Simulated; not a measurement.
## Energy profile

The step: C₃H₁₁NO₂Si (CN(C)[Si](C)(O)O) → CH₄O₂Si ([CH2][Si]([OH])[OH]) + C₂H₇N (CNC) (still joined by a long Si–N bond); bonds formed: N2–H6; bonds broken: C5–H6; bonds weakened to dative contacts: Si1–N2 (atoms numbered as in the saddle structure below).

```tsv
atom	x (Å)	y (Å)	z (Å)
Si1	0.7679	-0.8515	0.3744
N2	-0.3268	0.5596	-0.2016
C3	-1.7141	0.2275	-0.4849
C4	0.2173	1.5885	-1.0719
C5	0.4782	-0.3994	2.0592
H6	-0.1233	0.7011	1.0037
O7	2.2496	-0.5005	-0.2348
O8	0.1923	-2.1811	-0.4198
H9	-2.3247	1.1345	-0.5049
H10	-1.8118	-0.2907	-1.4435
H11	-2.1006	-0.4283	0.2978
H12	0.2739	1.2415	-2.1091
H13	-0.4127	2.4820	-1.0388
H14	1.2234	1.8497	-0.7445
H15	1.3130	-0.3205	2.7504
H16	-0.4119	-0.8060	2.5421
H17	2.5619	-1.0919	-0.9208
H18	-0.0516	-2.9143	0.1468
```

Electronic energies by CCSD(T) at an estimated basis limit (MP2 extrapolated from triple and quadruple zeta, plus CCSD(T) − MP2 in triple zeta), on PBE0-D4/def2-TZVP structures; C₃H₁₁NO₂Si, singlet; no counterpoise correction. Computed with an electronic-structure code (basis: def2-TZVPP and def2-QZVPP); correlated methods freeze the cores. Extrapolation: Hartree–Fock as exp(−7.88 √X), correlation as X^−2.97.

**Question.** Give the profile in kJ/mol, counted from the start structure. (An estimate is asked for; the value comes from the calculation.)

**Answer.** The calculation gives:
| point | kJ/mol |
| --- | --- |
| start structure | 0.0 |
| saddle | 270.6 |
| end structure | 195.3 |
| separated: CH₄O₂Si (linked as [CH2][Si]([OH])[OH]; Si1, C5, O7, O8, H15, H16, H17, H18; singlet) + C₂H₇N (linked as [CH3][NH][CH3]; N2, C3, C4, H6, H9, H10, H11, H12, H13, H14; singlet) | 322.0 |

No T1 diagnostic of these runs exceeds 0.013.

For scale, one of the runs: CCSD(T)/def2-TZVPP, 382 basis functions, launched by `dft run in.yaml --threads 2 --pin off --events-out ev --progress --plain --max-ram 20480MiB --backend cuda --devices 0, --max-vram 18GiB`. Time: 15 s of wall clock on 2 CPU threads of an AMD EPYC 7R13 and a share of one NVIDIA H100; the host was shared. Peak host memory: 0.88 GiB.
